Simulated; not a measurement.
All-electron atom: Ds in [Rn] 5f14 6d9.5 7s0.5 (fractional occupations, a model configuration). Method: Dirac Kohn-Sham, PBEsol, spin-unpolarised, spherical densities, finite nucleus; open shells are shared between the two j in proportion to 2j + 1; Fermi nuclear charge, rms radius 6.05 fm (estimated from 0.836 A^(1/3) + 0.57 fm); computed with a radial shooting solver on a logarithmic mesh with Libxc functionals.

Radial electron density D(r) = 4 pi r^2 rho(r):

| r (bohr) | D(r) (e/bohr) |
|---|---|
| 0.001981 | 122.2 |
| 0.002325 | 137.5 |
| 0.002728 | 152.7 |
| 0.003227 | 167.6 |
| 0.003787 | 180.0 |
| 0.004444 | 189.4 |
| 0.005257 | 195.2 |
| 0.006169 | 196.2 |
| 0.007239 | 192.6 |
| 0.008496 | 185.3 |
| 0.01005 | 175.8 |
| 0.01179 | 167.9 |
| 0.01384 | 164.6 |
| 0.01637 | 169.0 |
| 0.01921 | 181.1 |
| 0.02255 | 198.1 |
| 0.02667 | 214.8 |
| 0.0313 | 222.0 |
| 0.03673 | 216.6 |
| 0.0431 | 201.4 |
| 0.05099 | 186.3 |
| 0.05983 | 185.3 |
| 0.07021 | 200.5 |
| 0.08306 | 220.7 |
| 0.09747 | 223.0 |
| 0.1144 | 200.5 |
| 0.1353 | 167.5 |
| 0.1588 | 154.4 |
| 0.1863 | 165.0 |
| 0.2187 | 174.9 |
| 0.2587 | 156.1 |
| 0.3035 | 115.4 |
| 0.3562 | 81.28 |
| 0.4214 | 69.86 |
| 0.4945 | 71.13 |
| 0.5803 | 67.09 |
| 0.6865 | 53.84 |
| 0.8056 | 39.69 |
| 0.9453 | 28.94 |
| 1.109 | 21.50 |
| 1.312 | 15.63 |
| 1.54 | 11.16 |
| 1.807 | 7.641 |
| 2.138 | 4.896 |
| 2.509 | 3.025 |
| 2.944 | 1.731 |
| 3.483 | 0.8626 |
| 4.087 | 0.3911 |
| 4.796 | 0.1543 |
| 5.628 | 0.05220 |
| 6.658 | 0.01380 |
| 7.813 | 0.003127 |
| 9.169 | 0.0005563 |

D(r) has 5 maxima, at r = 0.00588, 0.0318, 0.0914, 0.217, 0.498 bohr, and minima at 0.0138, 0.0557, 0.158, 0.428 bohr, inside which lie 2.23, 10.56, 30.23, 63.50 electrons.

Timing: the calculation behind this took 0.3 s (wall time) on one thread (processor not recorded).
